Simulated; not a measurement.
Sg4+, 102 electrons, occupied as [Rn] 5f14 6d2.

All-electron calculation, non-relativistic Kohn-Sham, LDA (Slater exchange, Perdew-Wang correlation), spin-polarised, spherical densities, point nucleus; open shells are filled with parallel spins first (spin-orbit coupling, left out, can overturn this in heavy ions); relativity is left out, which matters for an element this heavy. Program: a radial shooting solver on a logarithmic mesh with Libxc functionals.

Energy parts (hartree):
part                       energy
total                 -35914.9014
kinetic                35906.4761
electron-nucleus      -85066.7926
Hartree                13781.9807
exchange-correlation    -536.5656

Orbitals (lengths in bohr, moments of r in powers of bohr; <r^-3> diverges for s and p1/2; r(max) is where P^2 peaks):
orbital  occ.  eigenvalue (hartree)  <r^-3>    r(max)
1s up       1             -4953.287       -  0.009472
1s down     1             -4953.287       -  0.009472
2s up       1             -885.4389       -   0.05105
2s down     1             -885.4363       -   0.05105
2p up       3             -860.9674   43770   0.03942
2p down     3             -860.9652   43770   0.03942
3s up       1             -234.8425       -    0.1368
3s down     1             -234.8414       -    0.1368
3p up       3             -222.4428   10210    0.1277
3p down     3             -222.4417   10210    0.1277
3d up       5             -199.1911    1889   0.09891
3d down     5             -199.1895    1889   0.09891
4s up       1             -64.85421       -    0.2930
4s down     1             -64.85238       -    0.2930
4p up       3             -58.83626    2825    0.2885
4p down     3             -58.83436    2825    0.2885
4d up       5             -47.51576   489.1    0.2744
4d down     5             -47.51360   489.1    0.2744
4f up       7             -31.59384   135.8    0.2263
4f down     7             -31.59184   135.8    0.2263
5s up       1             -15.90367       -    0.5801
5s down     1             -15.89978       -    0.5801
5p up       3             -13.35563   761.5    0.5911
5p down     3             -13.35163   761.5    0.5911
5d up       5              -8.76605   115.1    0.6161
5d down     5              -8.76137   115.2    0.6161
5f up       7              -3.09367   21.49    0.6806
5f down     7              -3.08400   21.58    0.6803
6s up       1              -3.51911       -     1.212
6s down     1              -3.48348       -     1.209
6p up       3              -2.74715   129.3     1.304
6p down     3              -2.70631   131.1     1.299
6d up       2              -1.57296   12.75     1.597
6d down     0              -1.52432   12.88     1.590

The highest occupied level is 6d up at -42.802 eV. The electron density at the nucleus is 8.627e+05 e/bohr^3.

Run time: the calculation behind this took 0.32 s of wall time on one thread (processor not recorded).
